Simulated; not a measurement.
Coupled-cluster diagnostics for BMe2(NH2) (C2H8BN).

Geometry of the singlet (PBE0-D4/def2-SVP):

```xyz
12

B     0.034   -0.135    0.138
C    -0.676   -0.552   -1.215
C     0.460    1.369    0.389
N     0.290   -1.103    1.116
H    -0.957   -1.616   -1.271
H    -0.018   -0.332   -2.075
H    -1.588    0.048   -1.376
H     0.964    1.544    1.354
H    -0.423    2.030    0.346
H     1.135    1.719   -0.412
H     0.036   -2.077    1.012
H     0.745   -0.895    1.995
```

Correlated methods freeze 4 core orbitals.

(1) Estimate the CCSD(T) correlation energy, the shares of MP2 and (T), T1 and the reference's ⟨S²⟩ for: charge 0, singlet, own geometry in def2-TZVP; and the rough time on 2 threads of Arm Neoverse V2 on a shared host.

Results:

(1) 
| state | basis | correlation (eV) | MP2 share (%) | (T) share (%) | T1 | ⟨S²⟩ (pure) | wall time |
| --- | --- | --- | --- | --- | --- | --- | --- |
| charge 0, singlet, own geometry | def2-TZVP | -19.783 | 90.1 | 3.6 | 0.011 | 0.00 (0.00) | 31 s |
Customary marks for T1 are 0.02 (closed shells), 0.045 (open shells) and about 0.05 (3d metals). T1 stays under 0.02 throughout.
